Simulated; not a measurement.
Values are calculated unless marked as measured or tabulated.
All-electron atom: Ti II in [Ar] 3d2 4s0.5 4d0.5 (fractional occupations, a model configuration).

Level of theory: non-relativistic Kohn-Sham, LDA (Slater exchange, Perdew-Wang correlation), spin-polarised, spherical densities, point nucleus; open shells are filled with parallel spins first (a radial shooting solver on a logarithmic mesh with Libxc functionals).

Energy parts (hartree):
total: -846.88897
kinetic: 845.69782
electron-nucleus: -2001.23550
Hartree: 348.29138
exchange-correlation: -39.64267

Orbitals (lengths in bohr, moments of r in powers of bohr):
| orbital | occ. | eigenvalue (hartree) | <r^4> |
|---|---|---|---|
| 1s up | 1 | -177.6090 | 0.0001126 |
| 1s down | 1 | -177.6084 | 0.0001126 |
| 2s up | 1 | -19.79289 | 0.02868 |
| 2s down | 1 | -19.76822 | 0.02857 |
| 2p up | 3 | -16.61846 | 0.02260 |
| 2p down | 3 | -16.59924 | 0.02248 |
| 3s up | 1 | -2.61732 | 2.311 |
| 3s down | 1 | -2.55019 | 2.316 |
| 3p up | 3 | -1.78194 | 3.425 |
| 3p down | 3 | -1.71526 | 3.437 |
| 3d up | 2 | -0.51789 | 19.14 |
| 3d down | 0 | -0.45220 | 21.00 |
| 4s up | 0.5 | -0.44319 | 183.8 |
| 4s down | 0 | -0.39068 | 211.8 |
| 4d up | 0.5 | -0.13336 | 3016 |
| 4d down | 0 | -0.11179 | 4614 |

The highest occupied level is 4d up at -3.629 eV. The configuration is held as typed, so some empty levels lie below it. The density falls to 0.001 e/bohr^3 at r = 4.01 bohr. Virial ratio -V/T = 2.00141. The spin density at the nucleus is 1.709 e/bohr^3 (1s 0.008, 2s -0.475, 3s 0.108, 4s 2.068), a Fermi contact field of 89.6 T. Summed over all electrons, <r^2> = 44.75 bohr^2, which gives a Langevin (diamagnetic) susceptibility term of -35.4 x 10^-6 cm^3/mol. Spin moment in Bohr magnetons: 3. The electron density at the nucleus is 7099 e/bohr^3.

Timing: the run behind this took 0.14 s of wall time on one thread (processor not recorded).
